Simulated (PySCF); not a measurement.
Reading a saddle point

A first-order saddle point of CH5BFN, singlet, PBE0-D4/def2-TZVP, with one imaginary mode of 1161i cm⁻¹:

B1  (-0.781, -0.314, -0.042)
C2  (0.635, 0.841, 0.034)
N3  (-0.314, -1.558, -0.018)
H4  (0.627, -0.440, 0.035)
F5  (-1.882, 0.428, -0.100)
H6  (1.718, 0.671, 0.090)
H7  (0.451, 1.402, -0.880)
H8  (0.357, 1.401, 0.925)
H9  (-0.812, -2.433, -0.044)
(Å)

PySCF 2.14 with density fitting (its default auxiliary sets; JK sets also for MP2 and CCSD(T)); basis: def2-TZVPP and def2-QZVPP; cores frozen in the correlated methods. Extrapolation: Hartree–Fock as exp(−7.88 √X), correlation as X^−2.97.

Q: Which contacts change along the imaginary mode, and what lies on either side? (Judge from chemistry; the calculation decides.)

A: The calculation gives: The step is CH₅BFN ([CH3][B]([NH2])[F]) → BNHF ([NH][B][F]) + CH₄, with the molecules in contact on both sides. Shortening one way: C2–H4; lengthening the same way: B1–C2, N3–H4.
| pair | one side (Å) | saddle (Å) | other side (Å) |
| --- | --- | --- | --- |
| C2–H4 | 2.86 | 1.28 | 1.09 |
| B1–C2 | 1.57 | 1.83 | 3.51 |
| N3–H4 | 1.00 | 1.46 | 3.17 |

Q: Which side is lower, and how far does the saddle lie above each? (An estimate is asked for; the value comes from the calculation.)

A: Computed: The side with B1–C2, N3–H4 short is lower by 195.3 kJ/mol; the saddle lies 356.4 kJ/mol above it and 161.2 kJ/mol above the other (CCSD(T) at an estimated basis limit (MP2 extrapolated from triple and quadruple zeta, plus CCSD(T) − MP2 in triple zeta); electronic energies).

The T1 diagnostic stays at or below 0.014.

Labels in which every atom is bracketed show which atoms are joined, not bond orders.

For scale, one of the runs: CCSD(T)/def2-TZVPP, 194 basis functions, launched by `OMP_NUM_THREADS=4 python run.py`. Time: 2.8 min of wall clock on 4 CPU threads of an Intel Xeon; the host was shared. Peak host memory: 2.5 GiB.
